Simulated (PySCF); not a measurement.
Isomers of C5H4FN, one conformer each. Theory: core-valence-separated Tamm–Dancoff BHandHLYP/aug-pcX-1 (pcseg-1 on H) in PySCF, non-relativistic, gas phase, PBE0-D3(BJ)/def2-SVP geometry. No empirical shift is added; at this level the pattern usually sits a few eV under experiment.

P. `N#C[C@H]1CC=C1F`
Q. `FC1=CC=CN=C1`

Main lines, eV (oscillator strength):
1. C K: 283.2 (0.058), 284.0 (0.060), 284.1 (0.064), 285.2 (0.071), 286.3 (0.020); N K: 397.2 (0.063), 397.4 (0.063); F K: 686.5 (0.012), 686.9 (0.016), 688.2 (0.021), 688.6 (0.004), 688.9 (0.004)
2. C K: 283.0 (0.046), 283.0 (0.071), 283.5 (0.050), 283.5 (0.081), 285.2 (0.070); N K: 396.4 (0.061); F K: 686.2 (0.008), 686.6 (0.023), 687.6 (0.014), 688.4 (0.004), 688.8 (0.006)
Listed: the first five lines at most of each edge with a tenth or more of its strongest line's intensity; roots within 0.03 eV on the same or equivalent atoms are summed. Only the lowest roots were sought, and the top ones are left out.

**Question.** Which spectrum belongs to which isomer?

**Answer.** 1 = P, 2 = Q.
- P: first C line listed at 283.2 eV, hole on the alkene CH carbon (1s→π*); first N line listed at 397.2 eV, hole on the nitrile nitrogen (1s→π*); first F line listed at 686.5 eV, hole on the vinyl fluorine.
- Q: first C line listed at 283.0 eV, hole on the aromatic CH carbon (1s→π*); first N line listed at 396.4 eV, hole on the pyridine-type nitrogen (1s→π*); first F line listed at 686.2 eV, hole on the aryl fluorine.

**Question.** What are the ground-state energies of the isomers at BHandHLYP/aug-pcX-1 (pcseg-1 on H), relative to the lowest?

**Answer.** P 182.9, Q 0.0 kJ/mol (electronic energies on these geometries, no dispersion or zero-point terms).

Cost: of two timed runs behind this (inputs of 11 atoms), the shorter took 38 s of wall time and the longer 43 s, on one thread (processor not recorded).
